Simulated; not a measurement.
A set of 12 reactions (ligand exchange), with CCSD(T)/CBS values in kJ/mol:

| reaction | ΔE |
| --- | --- |
| `B[SiH2][SiH2]CF` + `C=N` → `B[SiH2]N=C` + `FC[SiH3]` | -10.1 |
| `[CH3][AlH][SiH2]C` + `[SiH3]S` → `[CH3][AlH][S][SiH3]` + `C[SiH3]` | -136.0 |
| `[Cl][SnH2][GeH3]` + `NB(O)F` → `OB(F)[NH][GeH3]` + `[Cl][SnH3]` | 38.7 |
| `C#CSB[SiH2]C` + H₂S → `C[SiH2]BS` + `C#CS` | -30.9 |
| `N=C([SiH3])[SiH2]N` + `[AlH2][SH]` → `N[SiH2][S][AlH2]` + `N=C[SiH3]` | -77.9 |
| `[SiH3]C1(Cl)C[SiH2]1` + `NC(O)(F)F` → `OC(F)(F)N[SiH3]` + `ClC1C[SiH2]1` | -35.9 |
| `FC([SiH3])[SiH2][SiH3]` + `CB(O)S` → `CB(S)O[SiH3]` + `FC[SiH2][SiH3]` | -97.4 |
| `O=CC(O)[SiH2]O` + `C[SeH]` → `C[Se][SiH2]O` + `O=CCO` | -66.4 |
| `CC[SiH2]SC` + `O[SiH3]` → `CC[SiH2]O[SiH3]` + CH₃SH | -49.9 |
| `C#C[SiH2][AlH2]` + H₂S → `[AlH2][SH]` + `C#C[SiH3]` | -120.5 |
| `[SiH3][SiH2][SiH2][GeH2][SiH2][GeH3]` + `COB(C)O` → `COB(C)O[SiH3]` + `[SiH3][SiH2][GeH2][SiH2][GeH3]` | -77.2 |
| `[SiH3][SiH]1CCS1` + `CB(N)O` → `CB(N)O[SiH3]` + `C1CS[SiH2]1` | -86.6 |

Isolated molecules relaxed with PBE0-D4/def2-TZVP; ΔE leaves out vibrations. CBS: MP2 limit from def2 TZ/QZ plus the TZ coupled-cluster correction, frozen cores. This one scheme is used for every species. DFT in def2-TZVPP. B3LYP here is the variant with VWN-RPA as its local correlation; programs differ in this. def2 core potentials past Kr. For Ge, Se, Sn outer-core shells are correlated without core-valence functions, which leaves a few kJ/mol of doubt a bond. Scalar relativity is left out up to krypton. Each species was taken in one conformer, which may not be the lowest. Close contacts that the SMILES don't draw, and that count in the energies: F···B 1.84 Å in `B[SiH2][SiH2]CF`.

Q: Give the mean, mean absolute and largest difference (level minus CCSD(T)/CBS, kJ/mol) for: r2SCAN-D4, PBE0-D4, B3LYP-D4, ωB97X-V, ωB97M-V, B2PLYP, r2SCAN, PBE0, B3LYP, HF/def2-TZVPP, SCS-MP2/def2-TZVPP, CCSD(T)/def2-TZVPP, HF/def2-QZVPP, CCSD/CBS(def2). (Estimate.)

A: The calculation gave: 
```
             level   mean  mean absolute  largest
         r2SCAN-D4    3.8            4.2     10.1
           PBE0-D4    8.9            8.9     18.1
          B3LYP-D4   -1.1            3.7    -13.8
           ωB97X-V   -0.2            3.0     -7.9
           ωB97M-V   -0.8            2.6      4.9
            B2PLYP   -4.5            5.5    -12.3
            r2SCAN    3.1            3.7      8.7
              PBE0    6.9            7.3     16.7
             B3LYP   -4.5            7.7    -27.1
     HF/def2-TZVPP  -24.5           24.5    -71.0
SCS-MP2/def2-TZVPP   -6.3            7.1    -15.3
CCSD(T)/def2-TZVPP   -0.1            2.5    -10.7
     HF/def2-QZVPP  -25.4           25.4    -69.6
    CCSD/CBS(def2)   -3.7            3.8    -13.8
```

The largest T1 diagnostic in the set is 0.014, for `O=CC(O)[SiH2]O` (customary mark 0.02).

CCSD(T)/CBS is a level of theory with its own doubt, and the functionals carry their triple-zeta basis error, so these figures describe this set and don't rank the functionals.

Wall-clock times of runs on species here (3 to 20 atoms): PBE0-D4/def2-TZVPP single point (46 runs), 0.25 to 17 s each on 2 to 6 threads, plus one NVIDIA H100 GPU for 6 of the runs; r2SCAN-D4/def2-TZVPP single point (46 runs), 0.45 to 17 s each on 2 to 6 threads, plus one NVIDIA H100 GPU for 6 of the runs; B97M-V/def2-TZVPP single point (32 runs), 0.55 to 23 s each on 2 to 6 threads, plus one NVIDIA H100 GPU for 2 of the runs; MP2/def2-QZVPP single point (39 runs), 3.9 to 47 s each on 2 to 6 threads, plus one NVIDIA H100 GPU for 6 of the runs; CCSD(T)/def2-QZVPP single point (6 runs), 8 s to 2.2 min each on 2 to 4 threads, plus one NVIDIA H100 GPU for one of the runs; PBE0-D4/def2-TZVP vibrational analysis (30 runs), 2.9 s to 4.9 min each on 2 to 4 threads. They ran on various AMD EPYC, Arm Neoverse and Intel Xeon processors (where recorded). Some hosts and some GPUs were shared with other jobs. The program was a development build.
